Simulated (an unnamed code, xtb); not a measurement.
PBE against B3LYP (VWN5) for Si(Me)4 (SMILES C[Si](C)(C)C), multiplicity 1. Each level is taken at its own relaxed geometries (xtb for GFN2-xTB; the unnamed code for the rest; where no basis is named, def2-TZVP; DFT functionals carry a dispersion term only where D3 is named).

The structure compared is the lowest at B3LYP (VWN5) among those that both levels reach and that pass the checks made (modes over 15 cm⁻¹, clear bonding, no singlet with degenerate open orbitals and, where defined, T1 under 0.022 for singlets or 0.03 for open shells and <S²> within 0.1 of the pure value). Its geometry at B3LYP (VWN5):

```xyz
17

C     -0.3870    -1.1985    -1.4027
Si     0.0000     0.0000     0.0000
C      0.0017     1.7645    -0.6636
C     -1.3098    -0.1639     1.3459
C      1.6950    -0.4021     0.7204
H     -1.3657    -0.9916    -1.8438
H     -0.3962    -2.2334    -1.0501
H      0.3562    -1.1288    -2.2015
H      0.2254     2.4862     0.1266
H     -0.9701     2.0306    -1.0879
H      0.7510     1.8929    -1.4494
H     -2.3071     0.0627     0.9597
H     -1.3364    -1.1781     1.7533
H     -1.1143     0.5201     2.1761
H      1.7280    -1.4215     1.1141
H      2.4794    -0.3152    -0.0363
H      1.9500     0.2761     1.5391
```
Charge 0, spin multiplicity 1.

```tsv
quantity	GFN2-xTB	PBE	B3LYP (VWN5)	PBE − B3LYP (VWN5)
CC(C)(C)[SiH3] (C3v) above C[Si](C)(C)C (Td) (kcal/mol)	-15.6	34.0	34.4	-0.4
mean C–H bond (Å)	1.086	1.101	1.093	+0.007
mean C–Si bond (Å)	1.909	1.889	1.885	+0.004
highest mode (cm⁻¹)	3048	3045	3088	-43
harmonic zero-point energy (kcal/mol)	92.39	89.79	92.04	-2.25
```

Energy differences are electronic, without zero-point terms. The ab initio and DFT runs are restricted. Only some starts were tried; other isomers or loose complexes may lie lower. Modes are matched by rank, not by symmetry. 

B3LYP (VWN5) is itself an approximate functional, so these are differences between two approximations. Differences are taken before rounding.
Bonds are judged by distance (1.2 times the sum of covalent radii, 1.32 for bridging hydrogen, 1.5 where pieces are held stiffly; atoms across a flat four-ring of two O, N, S or halogen bridges, and doubly bridged s-block atoms, are not joined).
